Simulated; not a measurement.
Values are calculated unless marked as measured or tabulated.
Q: These are the eigenvalues of the occupied orbitals of an atom or ion with whole-number occupations (hartree). Level of theory: scalar-relativistic Kohn-Sham, exchange-only B88, spin-unpolarised, spherical densities, finite nucleus; Fermi nuclear charge, rms radius of each element as measured or else 0.836 A^(1/3) + 0.57 fm (a radial shooting solver on a logarithmic mesh with Libxc functionals).

1s: -4609.900
2s: -873.6867
2p: -718.2184
3s: -223.7235
3p: -180.8784
3d: -145.3936
4s: -58.89239
4p: -44.90735
4d: -31.42361
4f: -17.36366
5s: -14.11521
5p: -9.71429
5d: -5.23796
6s: -2.95617
6p: -1.87692
5f: -1.19194
7s: -0.88176

Which element is it, and in what charge state? The configuration may be excited.

A: Z = 95, americium, charge +3: Am3+ in [Hg] 5f6 6p5 7s1. The list shows which subshells hold electrons but not how many an open one holds; the 1s level, -4609.9 hartree, gives Z - s = 96.0 by -(Z - s)^2/2, which with screening and relativity narrows Z to a few neighbours, and the depths of the outer levels then fix element, charge and occupations together.

Timing: the calculation behind this needed 0.16 s (wall time) on one thread (processor not recorded).
